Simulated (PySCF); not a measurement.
## What the settings do

Molecule: SMILES C(=O)c1ccco1, C₅H₄O₂; geometry GFN2-xTB.

Molfile (atoms numbered from 1):
```
C5H4O2
     RDKit          3D

 11 11  0  0  0  0  0  0  0  0999 V2000
   -2.7197    0.9626    0.3111 O   0  0  0  0  0  0  0  0  0  0  0  0
   -2.0534   -0.0222    0.1071 C   0  0  0  0  0  0  0  0  0  0  0  0
   -0.6091   -0.0468    0.0217 C   0  0  0  0  0  0  0  0  0  0  0  0
    0.3268    0.9600    0.1428 C   0  0  0  0  0  0  0  0  0  0  0  0
    1.5822    0.3526   -0.0289 C   0  0  0  0  0  0  0  0  0  0  0  0
    1.3281   -0.9746   -0.2427 C   0  0  0  0  0  0  0  0  0  0  0  0
    0.0208   -1.2245   -0.2145 O   0  0  0  0  0  0  0  0  0  0  0  0
   -2.5106   -1.0202   -0.0343 H   0  0  0  0  0  0  0  0  0  0  0  0
    0.1145    1.9923    0.3310 H   0  0  0  0  0  0  0  0  0  0  0  0
    2.5409    0.8276    0.0012 H   0  0  0  0  0  0  0  0  0  0  0  0
    1.9848   -1.8042   -0.4205 H   0  0  0  0  0  0  0  0  0  0  0  0
  1  2  2  0
  2  3  1  0
  3  4  2  0
  4  5  1  0
  5  6  2  0
  6  7  1  0
  7  3  1  0
  2  8  1  0
  4  9  1  0
  5 10  1  0
  6 11  1  0
M  END
```

All runs: PySCF 2.14, non-relativistic, gas phase unless a solvent (IEF-PCM) is named; grid level 2, GIAOs and SCF threshold 1e-9 unless changed. The yardstick, PBE0/pcSseg-1, gives these isotropic shieldings σ (ppm, equivalent atoms averaged): O7 28.0, C2 4.6, C4 62.4, C5 67.1, H8 21.72, H9 23.98, H11 24.02.

Task: What do these inputs give? (1) OPBE/pcSseg-1; grid level 4; (2) solvent benzene; PBE0/6-311+G(2d,p); conv 1e-06; (3) r2SCAN/6-31++G**; grid level 0; diis off; max_cycle 97

Result: 
| run | outcome | functions | wall time | O7 | C2 | C4 | C5 | H8 | H9 | H11 |
| --- | --- | --- | --- | --- | --- | --- | --- | --- | --- | --- |
| 1 | converged | 139 | 51 s | 33.1 | 16.5 | 71.3 | 73.9 | 21.51 | 24.08 | 24.03 |
| 2 | converged | 213 | 37 s | 32.8 | 6.3 | 65.0 | 70.6 | 21.69 | 24.09 | 23.94 |
| 3 | not converged | 150 | 99 s | – | – | – | – | – | – | – |

Times are on 1 thread of an Arm Neoverse N1, shared host.

Task: Comment on the technical settings and failures.

Result: 
- Run 2: The orbital basis and medium differ from the yardstick's, which in itself moves the values. A loose SCF threshold (1e-06) leaves errors in the orbitals that response properties inherit.
- Run 3: The SCF stopped after 97 cycles without meeting its threshold, with DIIS switched off and the cycle limit at 97, so no response property followed.

Run 3 was set up unsoundly or failed; its numbers aren't to be quoted as properties of the molecule.
